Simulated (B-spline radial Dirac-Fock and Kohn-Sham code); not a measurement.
# X-ray scattering factor of Po¹⁶⁺

System: polonium as Po¹⁶⁺, 1s2 2s2 2p6 3s2 3p6 3d10 4s2 4p6 4d10 4f14 5s2 5p6.

Model: Dirac-Fock orbitals of the configuration average with a finite nucleus. Program: an atomic code on a B-spline grid. f₀ is the Fourier transform of the spherical electron density, S the Waller-Hartree incoherent function, and s = sin θ/λ. The electron scattering factor follows from the Mott-Bethe formula f_e = 0.023934 Å⁻¹·(Z − f₀)/s².

| s (Å⁻¹) | f₀ | S | f_e (Å) |
| --- | --- | --- | --- |
| 0 | 68.000 | 0.000 | – |
| 0.04 | 67.848 | 0.137 | 241.611 |
| 0.05 | 67.763 | 0.214 | 155.446 |
| 0.06 | 67.659 | 0.306 | 108.638 |
| 0.08 | 67.397 | 0.540 | 62.090 |
| 0.1 | 67.063 | 0.834 | 40.538 |
| 0.12 | 66.659 | 1.184 | 28.823 |
| 0.15 | 65.929 | 1.803 | 19.223 |
| 0.19 | 64.741 | 2.777 | 12.769 |
| 0.24 | 62.953 | 4.170 | 8.745 |
| 0.29 | 60.894 | 5.684 | 6.576 |
| 0.36 | 57.687 | 7.893 | 4.859 |
| 0.45 | 53.282 | 10.745 | 3.631 |
| 0.56 | 47.909 | 14.140 | 2.754 |
| 0.69 | 42.064 | 17.916 | 2.108 |
| 0.86 | 35.601 | 22.265 | 1.566 |
| 1.07 | 29.326 | 26.727 | 1.143 |
| 1.32 | 23.752 | 31.268 | 0.828 |
| 1.64 | 18.937 | 36.375 | 0.579 |
| 2.04 | 15.463 | 41.879 | 0.394 |
| 2.53 | 12.905 | 47.151 | 0.266 |
| 3.13 | 10.308 | 51.572 | 0.180 |
| 3.89 | 7.600 | 55.284 | 0.121 |

f₀ starts at the number of electrons, 68, and has fallen to half at s ≈ 0.91 Å⁻¹. The sum of ⟨r²⟩ over the electrons is 12.91 bohr². For an ion f_e diverges as s goes to zero, because of the net charge.

Values without a named source are computed, but for edge energies of neutral atoms, which are taken from tables.
